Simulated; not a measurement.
Harmonic frequencies (cm⁻¹) at PBE0-D4/def2-TZVP from the program: 28, 46, 102, 158, 198, 236, 274, 383, 527, 556, 611, 660, 666, 724, 852, 924, 962, 1035, 1218, 1222, 1253, 1408, 1437, 1440, 1444, 1490, 1502, 3018, 3033, 3038, 3052, 3095, 3104, 3108, 3136, 3961.

Each molecule was computed in one conformer, which needn't be the lowest.

(1) Which molecule is it?
A. `C[CH](C)[AlH][OH]`
B. `C[CH2][Al]([CH3])[OH]`
C. `CO[CH2][AlH][CH3]`
D. `C[CH](C)[AlH][SH]`

Results:

(1) B.

Wall-clock times of runs on species here: PBE0-D4/def2-TZVP vibrational analysis (4 runs), 2.3 to 4.6 min each. They ran on 4 threads of AMD EPYC 7B13 or Arm Neoverse V1 (where recorded). Some shared hosts; development build.
